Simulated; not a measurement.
## Relative stability

The two ends of one reaction step of C2H6AlClO, closed shell (PBE0-D4/def2-TZVP).

A:

Al1  (-0.331, 0.384, 1.014)
C2  (1.458, -0.344, 1.147)
O3  (-1.234, 0.429, -0.399)
C4  (-1.052, 0.032, -1.725)
H5  (-0.071, -0.431, -1.899)
Cl6  (-1.277, 1.192, 2.699)
H7  (2.161, 0.424, 1.483)
H8  (1.492, -1.149, 1.887)
H9  (1.817, -0.740, 0.195)
H10  (-1.822, -0.693, -2.010)
H11  (-1.140, 0.896, -2.392)
(Å)

B:

Al1  (-1.037, 2.013, 1.567)
C2  (1.608, -0.770, 0.309)
O3  (-1.022, 1.507, -0.785)
C4  (-1.237, 0.417, -1.256)
H5  (1.465, -1.189, -0.688)
Cl6  (-2.086, 0.097, 1.891)
H7  (1.773, 0.305, 0.233)
H8  (0.730, -0.967, 0.924)
H9  (2.480, -1.235, 0.768)
H10  (-1.591, -0.416, -0.630)
H11  (-1.081, 0.240, -2.333)
(Å)

Program: an electronic-structure code. Basis: def2-TZVPP. Cores are frozen in the correlated methods. B3LYP uses VWN-RPA correlation.

Q: Which structure is lower at CCSD(T), and by how much? (An estimate is asked for; the value comes from the calculation.)

A: Computed: A, by 60.04 kcal/mol (electronic energy, against the other). By their contacts, A is C₂H₆AlClO ([CH3][O][Al]([CH3])[Cl]) and B is a complex of CH₂O ([CH2][O]) + AlCl + CH₄.

All methods give the same order:

```csv
method,E(B) − E(A) (kcal/mol)
SPW92,66.53
PBE-D4,56.65
BLYP-D4,51.35
r2SCAN-D4,66.50
B97M-V,61.48
PBE0-D4,62.07
B3LYP-D4,56.82
r2SCAN0-D4,68.28
BHLYP-D4,61.77
CAM-B3LYP-D4,61.70
wB97X-V,63.68
wB97M-V,58.95
B2PLYP,60.38
PBE-QIDH,66.96
RPA on PBE,54.74
HF,59.39
MP2,64.96
CCSD,60.84
CCSD(T),60.04
```

T1 diagnostic: at most 0.014. The restricted Hartree–Fock reference is unstable towards an unrestricted one at one or more of these structures.

Labels in which every atom is bracketed show which atoms are joined, not bond orders.

For scale, one of the runs: CCSD(T)/def2-TZVPP, 261 basis functions, launched by `dft run in.yaml --threads 8 --pin off --events-out ev --progress --plain --max-ram 19148MiB`. Time: 21 s of wall clock on 8 CPU threads of an Intel Xeon 6975P-C; the host was shared. Peak host memory: 6.7 GiB.
